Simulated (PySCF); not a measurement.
Bonding in `CN[Si@H](N)O[SiH2]C(C)C`

C₄H₁₆N₂OSi₂.
Numbering: `[CH3:1][NH:2][Si@H:3]([NH2:4])[O:5][SiH2:6][CH:7]([CH3:8])[CH3:9]` (hydrogens: H10, H11, H12 on C1; H13 on N2; H14 on Si3; H15, H16 on N4; H17, H18 on Si6; H19 on C7; H20, H21, H22 on C8; H23, H24, H25 on C9)

Structure used (GFN2-xTB), in Å, numbered top down from 1:
```xyz
25
C4H16N2OSi2 angstrom
C      2.0613    1.5920   -0.7006
N      2.2519    0.1715   -0.5282
Si     2.0884   -0.6170    0.9900
N      2.2359   -2.2872    0.6019
O      0.6746   -0.1186    1.6339
Si    -0.9189    0.1381    1.6951
C     -1.6663    0.4651   -0.0313
C     -3.1837    0.6184    0.0481
C     -1.2961   -0.6322   -1.0279
H      1.7001    1.8037   -1.7103
H      2.9819    2.1629   -0.5366
H      1.3162    1.9297    0.0157
H      2.9577   -0.1891   -1.1518
H      3.0334   -0.3263    2.0635
H      1.7303   -2.6476   -0.1911
H      2.1814   -2.9414    1.3634
H     -1.5157   -1.0655    2.2854
H     -1.0668    1.3149    2.5553
H     -1.2618    1.4076   -0.4193
H     -3.6421   -0.2974    0.4160
H     -3.6044    0.8372   -0.9330
H     -3.4548    1.4261    0.7244
H     -1.6969   -1.5922   -0.7065
H     -0.2151   -0.7174   -1.1105
H     -1.7012   -0.4109   -2.0157
```

Bond orders from the PBE0/pcSseg-1 density (PySCF). Geometry: GFN2-xTB, one conformer, isolated molecule.

**Question.** Where do the orders between heavy atoms depart from those drawn in the SMILES?

**Answer.** The largest departure is 0.138, at Si6–C7 (drawn single, 0.862). Drawn single, order below 0.88: Si6–C7 (0.862).

**Question.** Set the Mayer orders of the bonds between heavy atoms beside their lengths.

**Answer.** 
```
  bond  drawn as  length (Å)  Mayer order
 C1–N2    single       1.444        0.971
N2–Si3    single       1.719        0.949
Si3–N4    single       1.721        1.052
Si3–O5    single       1.632        0.908
O5–Si6    single       1.615        0.939
Si6–C7    single       1.909        0.862
 C7–C8    single       1.527        1.033
 C7–C9    single       1.528        1.032
```

Bonds between the same two heavy elements. N–Si: lowest N2–Si3 (0.949, 1.719 Å), highest Si3–N4 (1.052, 1.721 Å). O–Si: lowest Si3–O5 (0.908, 1.632 Å), highest O5–Si6 (0.939, 1.615 Å). C–C: all 2 within 0.02 of one another (1.032 to 1.033).

**Question.** And the bonds to hydrogen?

**Answer.** C–H: 0.93 to 0.97 (10 bonds); H–N: 0.94 to 0.95 (3 bonds); H–Si: 0.89 to 0.93 (3 bonds).

**Question.** Sum the orders of all bonds at each heavy atom with more than one neighbour and set the sums beside the valence in the SMILES.

**Answer.** C1 3.867 (drawn 4), N2 2.859 (drawn 3), Si3 3.796 (drawn 4), N4 2.947 (drawn 3), O5 1.847 (drawn 2), Si6 3.654 (drawn 4), C7 3.859 (drawn 4), C8 3.928 (drawn 4), C9 3.905 (drawn 4). Orders between atoms that aren't bonded are not in these sums.

The Mayer order sums products of elements of PS (density times overlap matrix) between the two atoms' basis functions, so it depends on the basis set.

Time and hardware: the PBE0/pcSseg-1 NMR shielding run behind this (25 atoms in its input) took 82 s of wall time on one thread of Arm Neoverse V1, with a peak memory of 1.1 GiB. The host was shared with other jobs, which can slow a run.
